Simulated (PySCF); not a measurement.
H$_{2}$ClSi, charge +1, singlet, at a GFN2-xTB geometry (a state made from the parent by changing its charge); MP2/6-311G** in PySCF.

The PySCF input:
```python
from pyscf import gto, scf, mp

mol = gto.M(
    atom='''
Si   -0.94269567    0.01012546   -0.02707879
Cl    0.98099277   -0.01053681    0.02817887
H    -1.72598901    1.23865864   -0.06654742
H    -1.75314884   -1.20128934   -0.03339030
''',
    basis='6-311g**',
    charge=1,
    verbose=4,
)

mf = scf.RHF(mol)
mf.kernel()

pt = mp.MP2(mf, frozen=10)
pt.kernel()
print('E(MP2) = %.10f' % pt.e_tot)
```

What does PySCF print? Leave out banner, timings and long lists.


```
PySCF version 2.14.0

[INPUT] verbose = 4
[INPUT] num. atoms = 4
[INPUT] num. electrons = 32
[INPUT] charge = 1
[INPUT] spin (= nelec alpha-beta = 2S) = 0
[INPUT] symmetry False subgroup None
[INPUT] Mole.unit = angstrom
[INPUT] Symbol           X                Y                Z      unit          X                Y                Z       unit  Magmom
[INPUT]  1 Si    -0.942695670000   0.010125460000  -0.027078790000 AA   -1.781436635113   0.019134346285  -0.051171496885 Bohr   0.0
[INPUT]  2 Cl     0.980992770000  -0.010536810000   0.028178870000 AA    1.853807665478  -0.019911685127   0.053250346800 Bohr   0.0
[INPUT]  3 H     -1.725989010000   1.238658640000  -0.066547420000 AA   -3.261646522909   2.340725591426  -0.125756398096 Bohr   0.0
[INPUT]  4 H     -1.753148840000  -1.201289340000  -0.033390300000 AA   -3.312971163199  -2.270107848960  -0.063098522217 Bohr   0.0

nuclear repulsion = 81.853907198836
number of shells = 32
number of NR pGTOs = 109
number of NR cGTOs = 64
basis = 6-311g**
ecp = {}

******** <class 'pyscf.scf.hf.RHF'> ********
method = RHF
initial guess = minao
damping factor = 0
level_shift factor = 0
DIIS = <class 'pyscf.scf.diis.CDIIS'>
diis_start_cycle = 1
diis_space = 8
diis_damp = 0
SCF conv_tol = 1e-09
SCF conv_tol_grad = None
SCF max_cycles = 50
direct_scf = True
direct_scf_tol = 1e-13
Set gradient conv threshold to 3.16228e-05
Initial guess from minao.
init E= -749.659203256099
  HOMO = -0.37857794232743  LUMO = -0.0573261078164554  gap/eV = 8.74171
cycle= 1 E= -749.260041726813  delta_E= 0.399  |g|= 0.414  |ddm|= 1.54
  HOMO = -0.726682455947335  LUMO = -0.291411933134812  gap/eV = 11.84431
cycle= 2 E= -749.321260748793  delta_E= -0.0612  |g|= 0.158  |ddm|= 0.619
  HOMO = -0.71864815265221  LUMO = -0.234811995824591  gap/eV = 13.16585
cycle= 3 E= -749.327310445104  delta_E= -0.00605  |g|= 0.03  |ddm|= 0.164
  HOMO = -0.708674939099056  LUMO = -0.226907271723634  gap/eV = 13.10957
cycle= 4 E= -749.327631391147  delta_E= -0.000321  |g|= 0.00738  |ddm|= 0.043
  HOMO = -0.710327501673327  LUMO = -0.227300688822532  gap/eV = 13.14383
cycle= 5 E= -749.327654861184  delta_E= -2.35e-05  |g|= 0.00198  |ddm|= 0.0107
  HOMO = -0.710261762360936  LUMO = -0.227593991580492  gap/eV = 13.13406
cycle= 6 E= -749.327657389859  delta_E= -2.53e-06  |g|= 0.000542  |ddm|= 0.00403
  HOMO = -0.710334759963606  LUMO = -0.227605665082301  gap/eV = 13.13573
cycle= 7 E= -749.327657688242  delta_E= -2.98e-07  |g|= 0.000131  |ddm|= 0.00154
  HOMO = -0.710318568637348  LUMO = -0.227599885705897  gap/eV = 13.13544
cycle= 8 E= -749.32765770542  delta_E= -1.72e-08  |g|= 2.67e-05  |ddm|= 0.000398
  HOMO = -0.71031655922194  LUMO = -0.227598374136559  gap/eV = 13.13543
cycle= 9 E= -749.327657706117  delta_E= -6.97e-10  |g|= 6.89e-06  |ddm|= 6.32e-05
  HOMO = -0.710316181510942  LUMO = -0.227598872917423  gap/eV = 13.13541
Extra cycle  E= -749.327657706152  delta_E= -3.46e-11  |g|= 2.95e-06  |ddm|= 1.09e-05
converged SCF energy = -749.327657706152

******** <class 'pyscf.mp.mp2.RMP2'> ********
nocc = 6, nmo = 54
frozen orbitals 10
E(RMP2) = -749.546217344305  E_corr = -0.218559638153151
E(SCS-RMP2) = -749.548908175366  E_corr = -0.221250469214921
E_corr(same-spin) = -0.0473320345025312
E_corr(oppo-spin) = -0.17122760365062
E(MP2) = -749.5462173443
```
